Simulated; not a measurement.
Trial structure: TiF2Cl2, start shape: square planar, trans Cl/F, Cl/F.

```xyz
5

Ti     0.0921     0.0921     0.0000
F      2.3135     0.0921     0.0000
F      0.0921     2.3135     0.0000
Cl    -2.5899     0.0921     0.0000
Cl     0.0921    -2.5899     0.0000
```
Charge 0, spin multiplicity 1.

The numbers are results of B3LYP (VWN5)/def2-TZVP, restricted as run, not measurements.

After 8 energy evaluations the energy has fallen by 111.4 kcal/mol and the intended bonds are there, in a shape that is square planar, trans Cl/F, Cl/F. The end point (C2v): first-order saddle, 168i cm⁻¹. The lowest imaginary mode moves mainly F2, F3. The symmetry of the start probably held the run here.
Followed downhill from there, the structure relaxes by a further 55.9 kcal/mol and now the bonds are those of the previous point, in a shape that is tetrahedral (now against before: Cl–Ti 2.19 against 2.25 Å; sorted bond angles differing by up to 69°). The end point (C2v): minimum.

Final distances Ti1–F2 1.747 Å, Ti1–F3 1.747 Å, Ti1–Cl4 2.186 Å, Ti1–Cl5 2.186 Å; angles at Ti1 109, 109, 109, 109, 109, 110°.

Bonds are judged by distance (1.2 times the sum of covalent radii, 1.32 for bridging hydrogen, 1.5 where pieces are held stiffly; atoms across a flat four-ring of two O, N, S or halogen bridges, and doubly bridged s-block atoms, are not joined).

The first relaxation and Hessian took roughly 3 core-minutes.
